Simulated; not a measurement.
Results of a calculation; reference values are marked as such.
Species: Es16+. Configuration: [Hg] 5f3. Code: a radial shooting solver on a logarithmic mesh with Libxc functionals. Model: Dirac Kohn-Sham, AM05, spin-unpolarised, spherical densities, finite nucleus; open shells fill j = l - 1/2 first; Fermi nuclear charge, rms radius 5.85 fm (estimated from 0.836 A^(1/3) + 0.57 fm).

Radial electron density D(r) = 4 pi r^2 rho(r):

```
   r/bohr * D(r) (the largest magnitude, 195, reaches the edge; | marks zero)
 0.000891 |       *
 0.001021 |         *
 0.001179 |           *
 0.001351 |             *
 0.001547 |               *
 0.001787 |                  *
 0.002048 |                    *
 0.002365 |                        *
 0.002709 |                           *
 0.003129 |                              *
 0.003585 |                                 *
 0.004107 |                                     *
 0.004743 |                                       *
 0.005434 |                                          *
 0.006275 |                                           *
  0.00719 |                                            *
 0.008303 |                                            *
 0.009513 |                                           *
   0.0109 |                                          *
  0.01259 |                                        *
  0.01442 |                                       *
  0.01665 |                                      *
  0.01908 |                                       *
  0.02204 |                                          *
  0.02525 |                                              *
  0.02892 |                                                  *
   0.0334 |                                                     *
  0.03827 |                                                      *
   0.0442 |                                                    *
  0.05063 |                                                 *
  0.05848 |                                             *
    0.067 |                                            *
  0.07676 |                                              *
  0.08864 |                                                  *
   0.1016 |                                                     *
   0.1173 |                                                    *
   0.1344 |                                              *
   0.1552 |                                      *
   0.1778 |                                  *
   0.2037 |                                   *
   0.2352 |                                      *
   0.2695 |                                       *
   0.3113 |                                  *
   0.3566 |                          *
   0.4118 |                  *
   0.4718 |              *
   0.5406 |             *
   0.6243 |            *
   0.7153 |          *
    0.826 |       *
   0.9464 |     *
    1.093 |  *
    1.252 | *
    1.435 |*
    1.657 *
    1.898 *
    2.192 *
    2.511 *
      2.9 *
```

D(r) has 4 maxima, at r = 0.00760, 0.0377, 0.107, 0.259 bohr, and minima at 0.0163, 0.0665, 0.187 bohr, inside which lie 2.12, 10.81, 30.24 electrons.

Run time: the run behind this needed 0.24 s of wall time on one thread of Arm Neoverse N1. The host was shared with other jobs, which can slow a run.
